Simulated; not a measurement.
Ideal-gas functions of CH$_{5}$BFN (`NCBF`) at 500 K and 1 bar, from a frequency run at PBE0-D4/def2-TZVP.

Molar mass 60.87 g/mol, point group C1 (symmetry number 1), electronic degeneracy 1, moments of inertia 30.298, 93.734, 120.172 u Å². Harmonic wavenumbers (cm⁻¹, unscaled): 152, 196, 247, 542, 624, 771, 847, 970, 1098, 1107, 1172, 1244, 1333, 1403, 1464, 1664, 2608, 2899, 3027, 3549, 3632.

Use S(trans) = R[1.5 ln M + 2.5 ln T − 1.1517]; rotational temperatures θ = 24.2544 K / I; S(rot) = R[ln(√π/σ · √(T³/θAθBθC)) + 1.5]; for each mode x = 1.438777 ν̃/T, S = R[x/(eˣ − 1) − ln(1 − e⁻ˣ)] and H = RT x/(eˣ − 1); 1 cm⁻¹ = 0.0119627 kJ/mol; R = 8.31446 J/(mol·K).

Q: By hand: the entropy, in J/(mol·K).

A: Translation 170.8. Rotation: θ = 0.8005, 0.2588, 0.2018 K, giving 107.9. Vibration, mode by mode: 15.26, 13.19, 11.33, 5.41, 4.48, 3.21, 2.70, 2.04, 1.53, 1.49, 1.29, 1.09, 0.88, 0.75, 0.65, 0.40, 0.04, 0.02, 0.01, 0.00, 0.00, in all 65.8. Electronic 0.0. Sum 344.5 J/(mol·K).

Q: By hand: H − E and G − E in kJ/mol, counted from the electronic energy.

A: Zero-point energy ½ × 30549 × 0.0119627 = 182.7; thermal vibration 18.5; translation, rotation and pV give 4 RT = 16.6. H − E = 217.8 kJ/mol, and G − E = 217.8 − 500 × 344.5/1000 = 45.5 kJ/mol.

Vibration gives 19 % of the entropy. The sum counts one conformer and one mirror image; others add a mixing term.

Wall times of runs on this molecule (9 atoms): PBE0-D4/def2-TZVP relaxation, 30 s; PBE0-D4/def2-TZVP vibrational analysis, 99 s. They ran on 2 threads of Arm Neoverse V1. The hosts were shared with other jobs. The program was a development build.
